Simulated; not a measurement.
Reactions of `CNC[SiH2]Cl`.

Program: an electronic-structure code. Geometries: PBE0-D4/def2-TZVP. ΔE: electronic, gas phase. CCSD(T)/CBS adds triple-zeta CCSD(T) − MP2 to the extrapolated MP2 energy (def2 sets, frozen cores). This one scheme is used for every species. DFT in def2-TZVPP. No spin–orbit coupling; open shells (•) take unrestricted orbitals. Elements past krypton have def2 core potentials. For As, I, Sn outer-core shells are correlated without core-valence functions, which leaves a few kJ/mol of doubt a bond. Scalar relativity is left out up to krypton. Each species was taken in one conformer, which may not be the lowest.

| reaction | r2SCAN-D4 (kJ/mol) | ωB97M-V (kJ/mol) | HF/CBS(def2) (kJ/mol) |
| --- | --- | --- | --- |
| `CNC[SiH2]Cl` → `[CH2][SiH2]Cl`• + `C[NH]`• | 306 | 343 | 183 |
| `CNC[SiH2]Cl` → `[CH2]` (triplet) + `NC[SiH2]Cl` | 380 | 405 | 255 |
| `CNC[SiH2]Cl` + HI → `Cl[SiH2]CI` + CH₃NH₂ | -31 | -29 | -31 |
| `CNC[SiH2]Cl` + `[AsH3]` → `CNC[AsH2]` + `[SiH3]Cl` | 24 | 26 | 17 |
| `CNC[SiH2]Cl` → `[CH2]` (triplet) + `CN[SiH2]Cl` | 308 | 335 | 174 |
| `CNC[SiH2]Cl` + `CO[SiH](F)S` → `CO[SiH](F)S[SiH2]Cl` + `CNC` | -84 | -78 | -81 |
| `CNC[SiH2]Cl` + `C[SiH2]N` → `N[SiH2]C[SiH2]Cl` + `CNC` | -23 | -22 | -26 |
| `CNC[SiH2]Cl` + `Cl[SiH2][SnH3]` → `[CH3][SnH2][SiH2]Cl` + `NC[SiH2]Cl` | -57 | -57 | -52 |
| `CNC[SiH2]Cl` + `O[SiH3]` → `[SiH3]OC[SiH2]Cl` + CH₃NH₂ | 27 | 27 | 14 |
| `CNC[SiH2]Cl` → `CNC` + `[SiH]Cl` | 199 | 180 | 165 |

Question: Give the CCSD(T)/CBS values in the same order. (Estimate.)

Answer: Computed: 345, 402, -40, 21, 330, -81, -24, -65, 28, 185 kJ/mol.

Largest T1 diagnostic: 0.013, for `[SiH]Cl`.

Wall times of runs on species here (2 to 13 atoms): PBE0-D4/def2-TZVPP single point (22 runs), 0.35 to 8.5 s each on 2 to 4 threads, plus one NVIDIA H100 GPU for one of the runs; CCSD(T)/def2-TZVPP single point (22 runs), 0.8 s to 5.6 min each on 2 to 4 threads, plus one NVIDIA H100 GPU for one of the runs. They ran on various AMD EPYC, Arm Neoverse and Intel Xeon processors (where recorded). Some hosts and some GPUs were shared with other jobs. The program was a development build.
